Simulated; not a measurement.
Coulomb parameter of the 5f shell of the mendelevium ion Md3+ in the model configuration [Rn] 5f11 7s1, as a second difference U = [E(n + 0.5) + E(n - 0.5) - 2 E(n)] / (0.5)^2 with all orbitals relaxed. "Bare": the charge of the atom changes with n. "Screened": the 7s shell takes up the change at fixed total charge, which measures U(5f,5f) + U(7s,7s) - 2 U(5f,7s). All-electron calculation, scalar-relativistic Kohn-Sham, BLYP, spin-unpolarised, spherical densities, finite nucleus; Fermi nuclear charge, rms radius 5.89 fm (estimated from 0.836 A^(1/3) + 0.57 fm). Program: a radial shooting solver on a logarithmic mesh with Libxc functionals.

[
 {"case": "start", "configuration": "[Rn] 5f11 7s1", "E - E(n) (eV)": "0.000"},
 {"case": "bare +0.5", "configuration": "[Rn] 5f11.5 7s1", "E - E(n) (eV)": "-19.247"},
 {"case": "bare -0.5", "configuration": "[Rn] 5f10.5 7s1", "E - E(n) (eV)": "23.454"},
 {"case": "screened +0.5", "configuration": "[Rn] 5f11.5 7s0.5", "E - E(n) (eV)": "-7.128"},
 {"case": "screened -0.5", "configuration": "[Rn] 5f10.5 7s1.5", "E - E(n) (eV)": "8.459"}
]

U(bare) = 16.830 eV, U(screened by 7s) = 5.325 eV, against the Slater integral F0(5f,5f) = 24.661 eV with frozen orbitals.

Cost: 5 timed runs behind this took 0.13 to 0.14 s of wall time each (median 0.14 s), on one thread (processor not recorded).
